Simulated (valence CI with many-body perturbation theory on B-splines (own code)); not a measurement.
# E1 line list for Rg28+

Computed by valence CI with perturbative core correlation (CI+MBPT): five valence electrons over a frozen Dirac-Fock core [Xe] 4f14 5d10, a basis of 7 s, 7 p, 7 d, 7 f, 4 g, 2 h functions for each j, with the one-electron correlation potential Σ1 (screened to all orders), the two-electron term Σ2, the three-electron term Σ3, Breit, model QED; selected single and double excitations, second order for the rest, scaled by the run's own slope (own B-spline code, finite nucleus).

The last digits are not significant, and no measured levels were compared; by estimate large intervals hold to a few tenths of a per cent, small ones and those within an open d or f shell to about a per cent. Among the levels kept, up to 1000 cm⁻¹ of a level comes from second order outside the variational space, and about a tenth of that is noise between levels of different J, which matters for small intervals. The start configuration was taken from a lighter ion of the sequence.

Lines 201 to 250 of 539 in falling wavelength, among levels below 198680 cm⁻¹, chosen from the strongest by gf and those to the six lowest levels. Wavelengths and rates use the calculated energies. Electric multipoles are in the length gauge, E1 and E2 with the static RPA response of the core. Weak lines are less certain than strong ones. Lines between different terms over intervals too small for the method are left out, as are lines whose strength nearly cancels. Where a level lies close to another of its J and parity, the split of strength between their lines is uncertain. The highest levels of a list are the least certain.

Levels are named by their leading jj configuration (3d3/2^4 stands for four electrons in 3d with j = 3/2), which in mixed levels can hold well under half, so a name can repeat and another be missing. Letters in brackets count levels of one name in rising energy.

| λ vac (Å) | Upper | Lower | A (s⁻¹) | S (a.u.) with core polarisation | S without |
| --- | --- | --- | --- | --- | --- |
| 1758 | (5f5/2^2 5f7/2^2 6s) J=1/2 [c] | (5f5/2^3 5f7/2^2) J=1/2 [a] | 1.90e+04 | 1.02e-04 | 1.48e-04 |
| 1743 | (5f5/2^2 5f7/2^2 6s) J=17/2 [d] | (5f5/2^3 5f7/2^2) J=15/2 [a] | 1.53e+04 | 7.20e-04 | 1.06e-03 |
| 1721 | (5f5/2^3 5f7/2 6s) J=5/2 [f] | (5f5/2^4 5f7/2) J=7/2 [b] | 2.02e+04 | 3.05e-04 | 4.53e-04 |
| 1720 | (5f5/2 5f7/2^2 6s^2) J=11/2 [a] | (5f5/2^2 5f7/2^2 6s) J=13/2 [a] | 2.06e+04 | 6.22e-04 | 9.14e-04 |
| 1720 | (5f5/2^2 5f7/2^2 6s) J=5/2 [h] | (5f5/2^3 5f7/2^2) J=7/2 [a] | 1.42e+04 | 2.14e-04 | 3.11e-04 |
| 1719 | (5f5/2^2 5f7/2 6s^2) J=7/2 [a] | (5f5/2^3 5f7/2 6s) J=9/2 [a] | 1.39e+04 | 2.79e-04 | 4.13e-04 |
| 1712 | (5f5/2 5f7/2^3 6s) J=15/2 | (5f5/2^2 5f7/2 6s^2) J=15/2 | 2.20e+03 | 8.73e-05 | 1.31e-04 |
| 1702 | (5f5/2^2 5f7/2^3) J=15/2 [b] | (5f5/2^2 5f7/2^2 6s) J=13/2 [b] | 8.89e+03 | 3.46e-04 | 5.02e-04 |
| 1694 | (5f5/2^3 5f7/2^2) J=17/2 [b] | (5f5/2^3 5f7/2 6s) J=15/2 [b] | 7.81e+03 | 3.37e-04 | 4.91e-04 |
| 1687 | (5f5/2^2 5f7/2^3) J=11/2 | (5f5/2^2 5f7/2^2 6s) J=11/2 [a] | 4.13e+03 | 1.17e-04 | 1.71e-04 |
| 1686 | (5f5/2^3 5f7/2 6s) J=3/2 [a] | (5f5/2^5) J=5/2 | 1.10e+04 | 1.04e-04 | 1.52e-04 |
| 1673 | (5f5/2^2 5f7/2^2 6s) J=9/2 [b] | (5f5/2^4 5f7/2) J=11/2 [a] | 5.40e+03 | 1.25e-04 | 1.85e-04 |
| 1665 | (5f5/2^3 5f7/2^2) J=5/2 [d] | (5f5/2^3 5f7/2 6s) J=3/2 [c] | 8.44e+03 | 1.15e-04 | 1.69e-04 |
| 1660 | (5f5/2^2 5f7/2^2 6s) J=5/2 [i] | (5f5/2^2 5f7/2 6s^2) J=3/2 [b] | 7.66e+03 | 1.04e-04 | 1.53e-04 |
| 1645 | (5f5/2 5f7/2^3 6s) J=13/2 | (5f5/2^2 5f7/2 6s^2) J=11/2 [b] | 7.39e+03 | 2.27e-04 | 3.35e-04 |
| 1632 | (5f5/2^2 5f7/2^2 6s) J=5/2 [f] | (5f5/2^2 5f7/2 6s^2) J=5/2 [a] | 1.18e+04 | 1.52e-04 | 2.24e-04 |
| 1630 | (5f5/2^2 5f7/2^2 6s) J=13/2 [b] | (5f5/2^4 5f7/2) J=15/2 | 1.25e+04 | 3.73e-04 | 5.45e-04 |
| 1625 | (5f5/2^2 5f7/2^2 6s) J=7/2 [g] | (5f5/2^2 5f7/2 6s^2) J=5/2 [a] | 5.32e+03 | 9.01e-05 | 1.29e-04 |
| 1624 | (5f5/2^4 5f7/2) J=9/2 [a] | (5f5/2^4 6s) J=9/2 | 2.00e+03 | 4.23e-05 | 6.22e-05 |
| 1620 | (5f5/2^3 5f7/2^2) J=9/2 [g] | (5f5/2^3 5f7/2 6s) J=7/2 [f] | 7.52e+03 | 1.58e-04 | 2.33e-04 |
| 1618 | (5f5/2^3 5f7/2 6s) J=11/2 [c] | (5f5/2^3 6s^2) J=9/2 | 1.07e+03 | 2.68e-05 | 3.97e-05 |
| 1616 | (5f5/2^4 5f7/2) J=7/2 [c] | (5f5/2^3 5f7/2 6s) J=5/2 [b] | 1.06e+04 | 1.76e-04 | 2.51e-04 |
| 1611 | (5f5/2^3 5f7/2 6s) J=9/2 [e] | (5f5/2^4 5f7/2) J=7/2 [a] | 5.17e+03 | 1.07e-04 | 1.59e-04 |
| 1608 | (5f5/2^2 5f7/2 6s^2) J=5/2 [b] | (5f5/2^3 5f7/2 6s) J=5/2 [a] | 1.02e+04 | 1.25e-04 | 1.84e-04 |
| 1606 | (5f5/2^2 5f7/2^2 6s) J=11/2 [f] | (5f5/2^2 5f7/2 6s^2) J=9/2 [a] | 7.93e+03 | 1.95e-04 | 2.87e-04 |
| 1604 | (5f5/2^2 5f7/2^2 6s) J=11/2 [c] | (5f5/2^4 5f7/2) J=9/2 [a] | 5.57e+03 | 1.36e-04 | 1.99e-04 |
| 1592 | (5f5/2^2 5f7/2 6s^2) J=3/2 [b] | (5f5/2^3 5f7/2 6s) J=5/2 [a] | 1.05e+04 | 8.37e-05 | 1.24e-04 |
| 1591 | (5f5/2^2 5f7/2^2 6s) J=13/2 [f] | (5f5/2^4 5f7/2) J=11/2 [b] | 5.00e+03 | 1.39e-04 | 2.06e-04 |
| 1587 | (5f5/2^2 5f7/2^2 6s) J=3/2 [e] | (5f5/2^3 5f7/2^2) J=5/2 [a] | 1.14e+04 | 8.96e-05 | 1.31e-04 |
| 1584 | (5f5/2^2 5f7/2^2 6s) J=11/2 [g] | (5f5/2^4 5f7/2) J=11/2 [b] | 9.55e+03 | 2.25e-04 | 3.29e-04 |
| 1578 | (5f5/2 5f7/2^2 6s^2) J=5/2 [b] | (5f5/2^2 5f7/2^2 6s) J=3/2 [a] | 8.21e+03 | 9.55e-05 | 1.41e-04 |
| 1568 | (5f5/2^3 5f7/2^2) J=5/2 [d] | (5f5/2^3 5f7/2 6s) J=5/2 [d] | 7.38e+03 | 8.42e-05 | 1.27e-04 |
| 1560 | (5f5/2^4 5f7/2) J=7/2 [c] | (5f5/2^3 5f7/2 6s) J=7/2 [b] | 1.47e+04 | 2.20e-04 | 3.26e-04 |
| 1539 | (5f5/2^2 5f7/2^2 6s) J=9/2 [h] | (5f5/2^2 5f7/2 6s^2) J=7/2 [a] | 4.23e+03 | 7.60e-05 | 1.11e-04 |
| 1539 | (5f5/2^2 5f7/2^2 6s) J=15/2 [f] | (5f5/2^2 5f7/2 6s^2) J=15/2 | 6.68e+03 | 1.92e-04 | 2.73e-04 |
| 1536 | (5f5/2 5f7/2^2 6s^2) J=11/2 [b] | (5f5/2^3 5f7/2 6s) J=13/2 [c] | 5.10e+03 | 1.10e-04 | 1.63e-04 |
| 1531 | (5f5/2^2 5f7/2^2 6s) J=11/2 [g] | (5f5/2^2 5f7/2 6s^2) J=9/2 [a] | 4.61e+03 | 9.79e-05 | 1.44e-04 |
| 1528 | (5f5/2^2 5f7/2^2 6s) J=9/2 [i] | (5f5/2^3 5f7/2^2) J=9/2 [a] | 5.95e+03 | 1.05e-04 | 1.57e-04 |
| 1526 | (5f5/2^2 5f7/2^2 6s) J=5/2 [i] | (5f5/2^3 5f7/2^2) J=7/2 [a] | 1.35e+04 | 1.42e-04 | 2.06e-04 |
| 1524 | (5f5/2^2 5f7/2^2 6s) J=7/2 [h] | (5f5/2^2 5f7/2 6s^2) J=5/2 [a] | 9.55e+03 | 1.33e-04 | 1.97e-04 |
| 1520 | (5f5/2^2 5f7/2 6s^2) J=3/2 [b] | (5f5/2^3 5f7/2 6s) J=3/2 [a] | 1.20e+04 | 8.34e-05 | 1.23e-04 |
| 1519 | (5f5/2^2 5f7/2^2 6s) J=7/2 [d] | (5f5/2^4 5f7/2) J=9/2 [b] | 1.18e+04 | 1.63e-04 | 2.39e-04 |
| 1519 | (5f5/2^2 5f7/2 6s^2) J=7/2 [c] | (5f5/2^3 5f7/2 6s) J=9/2 [e] | 1.51e+04 | 2.08e-04 | 3.09e-04 |
| 1518 | (5f5/2^3 5f7/2^2) J=11/2 [b] | (5f5/2^3 5f7/2 6s) J=11/2 [b] | 8.59e+03 | 1.78e-04 | 2.60e-04 |
| 1514 | (5f5/2^2 5f7/2^2 6s) J=3/2 [e] | (5f5/2^2 5f7/2 6s^2) J=3/2 [a] | 1.15e+04 | 7.89e-05 | 1.18e-04 |
| 1514 | (5f5/2^2 5f7/2 6s^2) J=1/2 | (5f5/2^4 6s) J=1/2 | 3.68e+04 | 1.26e-04 | 1.85e-04 |
| 1512 | (5f5/2^2 5f7/2^2 6s) J=15/2 [e] | (5f5/2^2 5f7/2 6s^2) J=13/2 | 1.39e+04 | 3.81e-04 | 5.56e-04 |
| 1511 | (5f5/2^2 5f7/2^3) J=17/2 | (5f5/2^2 5f7/2^2 6s) J=17/2 [a] | 5.23e+03 | 1.60e-04 | 2.37e-04 |
| 1506 | (5f5/2^2 5f7/2^2 6s) J=15/2 [b] | (5f5/2^4 5f7/2) J=15/2 | 5.40e+03 | 1.46e-04 | 2.13e-04 |
| 1489 | (5f5/2^2 5f7/2 6s^2) J=1/2 | (5f5/2^3 5f7/2 6s) J=3/2 [a] | 3.58e+04 | 1.17e-04 | 1.72e-04 |

Run time: the calculation behind this took 22 min of wall time on one thread of Intel Xeon at 2.3 GHz. The host was shared with other jobs.
